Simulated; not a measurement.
Values are calculated unless marked as measured or tabulated.
Species: Ds I. Configuration: [Rn] 5f14 6d9 7s1 (a chosen configuration; the ground configuration is not known). Code: a radial shooting solver on a logarithmic mesh with Libxc functionals. Model: scalar-relativistic Kohn-Sham, PBE, spin-unpolarised, spherical densities, finite nucleus; Fermi nuclear charge, rms radius 6.05 fm (estimated from 0.836 A^(1/3) + 0.57 fm).

Unscreened Slater integrals over Kohn-Sham orbitals (cm^-1).

\begin{tabular}{lr}
integral & value \\ \hline
F0(6d,6d) & 102970 \\
F2(6d,6d) & 53120 \\
F4(6d,6d) & 34992 \\
F0(6d,7s) & 84202 \\
G2(6d,7s) & 30767 \\
F0(6d,6p) & 122270 \\
F2(6d,6p) & 57267 \\
G1(6d,6p) & 62639 \\
G3(6d,6p) & 39222 \\
F0(6d,5f) & 132080 \\
F2(6d,5f) & 36833 \\
F4(6d,5f) & 17917 \\
G1(6d,5f) & 12525 \\
G3(6d,5f) & 11072 \\
G5(6d,5f) & 8876.8 \\
F0(7s,7s) & 74748 \\
F0(7s,6p) & 92279 \\
G1(7s,6p) & 9718.6 \\
F0(7s,5f) & 96368 \\
G3(7s,5f) & 3667.2 \\
F0(6p,6p) & 160580 \\
F2(6p,6p) & 87887 \\
F0(6p,5f) & 188400 \\
F2(6p,5f) & 76306 \\
G2(6p,5f) & 37620 \\
G4(6p,5f) & 29789 \\
F0(5f,5f) & 263590 \\
F2(5f,5f) & 134140 \\
F4(5f,5f) & 89328 \\
F6(5f,5f) & 66340 \\
\end{tabular}

Derived for the open shells (J is the average intra-shell exchange parameter used in DFT+U). 6d: Racah B = F2/49 - 5 F4/441 = 687.4 cm^-1, C = 35 F4/441 = 2777 cm^-1, C/B = 4.04, F4/F2 = 0.659, J = (F2 + F4)/14 = 6294 cm^-1.

The run behind this took 0.25 s of wall time on one thread (processor not recorded).
